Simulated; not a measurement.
Molecule: C5H12O (charge 0, singlet). 
Structure (B3LYP-D3(BJ)/def2-TZVP minimum search):
SMILES: CCC[C@H](C)O
```xyz
18

C     -2.7078    -0.6533    -0.4154
C     -1.5179     0.0262     0.2558
C     -0.2222    -0.1456    -0.5323
C      0.9870     0.5091     0.1175
C      2.2368     0.4064    -0.7456
O      1.1832    -0.1391     1.3803
H     -2.5390    -1.7282    -0.5173
H     -3.6239    -0.5148     0.1617
H     -2.8814    -0.2510    -1.4169
H     -1.3770    -0.3749     1.2610
H     -1.7252     1.0950     0.3754
H     -0.3435     0.2752    -1.5357
H     -0.0050    -1.2114    -0.6603
H      0.7579     1.5707     0.2909
H      3.0943     0.8693    -0.2502
H      2.0930     0.9136    -1.7019
H      2.4782    -0.6406    -0.9389
H      1.9499     0.2533     1.8107
```

Atomisation energy built up term by term with the program (kcal/mol; UHF references for open shells; valence terms freeze the core; atomic spin-orbit terms are left out). CBS(X,Y): correlation extrapolated as X^-3; Hartree-Fock from the larger set.

| term | basis | kcal/mol |
|---|---|---|
| Hartree-Fock | cc-pVQZ | 1270.94 |
| CCSD correlation | CBS(cc-pVTZ,cc-pVQZ) | 401.79 |
| (T) | CBS(cc-pVTZ,cc-pVQZ) | 22.70 |
| core correlation | cc-pwCVTZ | 6.01 |
| scalar relativity (X2C) | cc-pVTZ-DK against cc-pVTZ | -1.22 |
| sum: De |  | 1700.2 |

(T) makes 1.3 % of the CCSD(T) atomisation energy; under 5 % is typical of single-reference molecules.
